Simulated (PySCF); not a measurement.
Here is a job for PySCF.
```python
from pyscf import gto, scf, dft

mol = gto.M(
    atom='''
C     0.020962   -0.291180   -1.196607
C     0.004407    0.004021    0.017111
H     0.107673   -0.539854   -2.209945
O    -0.032486    0.282851    1.160865
''',
    basis='def2-svp',
    charge=0,
    spin=1,
    verbose=4,
)

mf = dft.UKS(mol)
mf.xc = 'pbe0'
mf.disp = 'd3zero'
mf.kernel()
mf.analyze()
```

**Question.** What does this run give for the nuclear repulsion energy, dipole moment, total energy, <S^2>, number of basis functions, HOMO energy?

**Answer.** 
| Item | Result |
|---|---|
| nuclear repulsion energy | 52.9167 Eh |
| dipole moment | 1.96 D |
| total energy | -151.635710 Ha |
| <S^2> | 0.762 |
| number of basis functions | 47 |
| HOMO energy | -7.21 eV |

These values belong to the state on which the SCF converged, which isn't shown to be the lowest. They also hold only for the geometry in the input, which wasn't relaxed in this run: it is a nearly linear HCCO (ketenyl) radical, whereas the radical's ground state is bent at the C–H carbon.
